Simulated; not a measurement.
All-electron atom: Ra2+ in [Rn] (the NIST ground configuration). Calculated with a radial shooting solver on a logarithmic mesh with Libxc functionals: scalar-relativistic Kohn-Sham, PBEsol, spin-polarised, spherical densities, finite nucleus; Fermi nuclear charge, rms radius 5.7211 fm; hard spherical wall at 2.5 bohr.

Radial electron density D(r) = 4 pi r^2 rho(r):

```
   r/bohr * D(r) (the largest magnitude, 170, reaches the edge; | marks zero)
 0.001897 |            *
 0.002156 |              *
  0.00247 |                *
 0.002829 |                   *
 0.003216 |                      *
 0.003684 |                         *
 0.004221 |                            *
 0.004797 |                               *
 0.005496 |                                  *
 0.006247 |                                    *
 0.007157 |                                      *
 0.008199 |                                       *
 0.009319 |                                       *
  0.01068 |                                       *
  0.01223 |                                      *
   0.0139 |                                     *
  0.01593 |                                   *
  0.01825 |                                   *
  0.02074 |                                   *
  0.02376 |                                     *
  0.02701 |                                         *
  0.03094 |                                             *
  0.03545 |                                                  *
  0.04029 |                                                     *
  0.04616 |                                                      *
  0.05288 |                                                    *
   0.0601 |                                                *
  0.06886 |                                            *
  0.07826 |                                          *
  0.08966 |                                            *
   0.1027 |                                               *
   0.1168 |                                                   *
   0.1338 |                                                   *
   0.1532 |                                              *
   0.1742 |                                       *
   0.1995 |                                *
   0.2286 |                              *
   0.2598 |                                *
   0.2977 |                                   *
   0.3383 |                                   *
   0.3876 |                              *
   0.4441 |                      *
   0.5047 |                *
   0.5783 |            *
   0.6625 |           *
    0.753 |          *
   0.8627 |        *
   0.9884 |      *
    1.123 |     *
    1.287 |    *
    1.463 |   *
    1.676 |   *
     1.92 | *
    2.182 |*
```

D(r) has 4 maxima, at r = 0.00932, 0.0451, 0.125, 0.315 bohr, and minima at 0.0185, 0.0795, 0.223 bohr, inside which lie 1.86, 10.86, 30.02 electrons.

Time and hardware: the calculation behind this took 0.3 s on one thread (processor not recorded).
